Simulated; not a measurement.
Be+, configuration [He] 2s0.5 2p0.5 (fractional occupations, a model configuration). All-electron calculation, non-relativistic Kohn-Sham, TPSS, spin-polarised, spherical densities, point nucleus; open shells are filled with parallel spins first; meta-GGA in the generalised Kohn-Sham scheme. Program: a radial shooting solver on a logarithmic mesh with Libxc functionals.

Unscreened Slater integrals over Kohn-Sham orbitals (eV). They are taken over the spin-up orbitals.

| integral | value |
|---|---|
| F0(2p,2p) | 10.424 |
| F2(2p,2p) | 4.9564 |
| F0(2p,2s) | 10.626 |
| G1(2p,2s) | 6.7749 |
| F0(2p,1s) | 14.453 |
| G1(2p,1s) | 1.2132 |
| F0(2s,2s) | 10.879 |
| F0(2s,1s) | 15.102 |
| G0(2s,1s) | 1.0607 |
| F0(1s,1s) | 61.663 |

Derived for the open shells (J is the average intra-shell exchange parameter used in DFT+U). 2p: J = F2/5 = 0.9913 eV.

Time and hardware: the calculation behind this took 0.14 s on one thread (processor not recorded).
